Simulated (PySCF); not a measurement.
A PySCF script (with the pyscf-properties extension) for the NMR shieldings of SMILES CC(=O)/C=[N]\[GeH2][C]#N, C4H6GeN2O, on a GFN2-xTB geometry:

```python
import basis_set_exchange as bse
import numpy as np
from pyscf import gto, dft
from pyscf.prop import nmr

atoms = """
C    -2.640755   -0.092465   -0.278213
C    -1.161651   -0.224219   -0.134846
O    -0.561192   -1.276724   -0.135359
C    -0.373428    1.043240    0.020022
N     0.873342    1.031349    0.146203
Ge    1.881339   -0.528696    0.157028
C     3.642605    0.224663    0.379564
N     4.708301    0.622143    0.510675
H    -2.865333    0.521028   -1.149568
H    -3.043741    0.417443    0.595680
H    -3.108569   -1.067725   -0.383975
H    -0.916237    1.986653    0.020472
H     1.909305   -1.255425   -1.150610
H     1.655338   -1.401737    1.350892
"""
names = dict.fromkeys(["C", "O", "N", "Ge", "H"], "pcSseg-1")
basis = {el: gto.basis.parse(bse.get_basis(n, elements=[el], fmt="nwchem")) for el, n in names.items()}
mol = gto.M(atom=atoms, basis=basis, charge=0, verbose=0)
mf = dft.RKS(mol, xc="PBE0")
mf.grids.level = 2
mf.grids.alignment = dft.numint.BLKSIZE   # the property module wants whole blocks of grid points
mf.conv_tol = 1e-9
mf.kernel()

calc = nmr.RKS(mf)   # GIAO
C = mf.mo_coeff
Co = C[:, mf.mo_occ > 0]
resp = mf.gen_response(singlet=True, hermi=2)
def vind(x):   # induced exchange potential for any number of trial vectors
    d = np.einsum("pi,xij,qj->xpq", C, 2 * x.reshape(-1, C.shape[1], Co.shape[1]), Co, optimize=True)
    return np.einsum("xpq,pi,qj->xij", resp(d - d.transpose(0, 2, 1)), C, Co, optimize=True).ravel()
mo1, _ = nmr.rhf.solve_mo1(calc, with_cphf=vind)
sigma = calc.kernel(mo1)
for i, s in enumerate(sigma):   # ppm
    w = np.linalg.eigvalsh((s + s.T) / 2)
    print("%2d %-2s iso %8.1f  s11 %8.1f  s22 %8.1f  s33 %8.1f" % (i, mol.atom_pure_symbol(i), w.mean(), *w))
```

Question: What are the results?

Answer: 
```
 0 C  iso    157.2  s11    134.8  s22    148.4  s33    188.4
 1 C  iso     -6.6  s11   -112.4  s22     -6.4  s33     99.1
 2 O  iso   -288.5  s11   -859.9  s22   -373.9  s33    368.3
 3 C  iso     17.4  s11    -85.3  s22     27.7  s33    109.7
 4 N  iso   -192.8  s11   -667.4  s22   -202.9  s33    292.1
 5 Ge iso   1485.9  s11   1385.0  s22   1454.5  s33   1618.1
 6 C  iso     61.1  s11    -56.0  s22    -50.5  s33    289.8
 7 N  iso    -85.5  s11   -286.6  s22   -275.9  s33    305.9
 8 H  iso     29.1  s11     26.3  s22     27.6  s33     33.5
 9 H  iso     29.1  s11     26.3  s22     27.6  s33     33.5
10 H  iso     29.1  s11     25.4  s22     28.3  s33     33.7
11 H  iso     22.4  s11     21.0  s22     21.8  s33     24.6
12 H  iso     26.4  s11     19.1  s22     23.3  s33     36.9
13 H  iso     26.4  s11     19.1  s22     23.3  s33     36.9
```

These numbers come from an equivalent density-fitted implementation of the same equations, which agrees with the script to about 0.01 ppm for H and up to a few tenths of a ppm for heavy atoms, so last digits may differ.

Relativistic effects, spin–orbit coupling among them, are left out; they matter for Ge and for the light atoms bonded to it.

Size and cost of the density-fitted run: 190 basis functions, 76 s wall time on 1 thread of an Arm Neoverse N1, shared host; peak memory 0.83 GiB.
